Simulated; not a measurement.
The same group exchange along the group B, Al, Ga, In.

Computed with an electronic-structure code on PBE0-D4/def2-TZVP structures; ΔE is electronic, products minus reactants. CCSD(T)/CBS is the MP2 limit (def2-TZVPP, def2-QZVPP) plus CCSD(T) − MP2 in def2-TZVPP, frozen cores. This one scheme is used for every species. DFT in def2-TZVPP. B3LYP here is the variant with VWN-RPA as its local correlation; programs differ in this. Elements past krypton have def2 core potentials. For Ga, In outer-core shells are correlated without core-valence functions, which leaves a few kJ/mol of doubt a bond. Scalar relativity is left out up to krypton. Each species was taken in one conformer, which may not be the lowest.

| reaction | CCSD(T)/CBS(def2) (eV) |
| --- | --- |
| `CB(Cl)Cl` + `C=C` → `C=CB(Cl)Cl` + CH₄ | ? |
| `[CH3][Al]([Cl])[Cl]` + `C=C` → `C=[CH][Al]([Cl])[Cl]` + CH₄ | -0.12 |
| `[CH3][Ga]([Cl])[Cl]` + `C=C` → `C=[CH][Ga]([Cl])[Cl]` + CH₄ | -0.10 |
| `[CH3][In]([Cl])[Cl]` + `C=C` → `C=[CH][In]([Cl])[Cl]` + CH₄ | -0.05 |

Problem. Fill in the missing values. (Best estimate.)

Solution. Computed: `CB(Cl)Cl` + `C=C` → `C=CB(Cl)Cl` + CH₄: -0.21 eV.

Largest T1 diagnostic: 0.013, for `C=[CH][In]([Cl])[Cl]`.

Wall-clock times of runs on species here (5 to 8 atoms): PBE0-D4/def2-TZVPP single point (10 runs), 0.25 to 6.5 s each; PBE0-D4/def2-TZVP vibrational analysis (9 runs), 1.7 s to 4.3 min each. They ran on 2 to 4 threads of various AMD EPYC and Arm Neoverse processors (where recorded). Some hosts were shared, and the program was a development build.
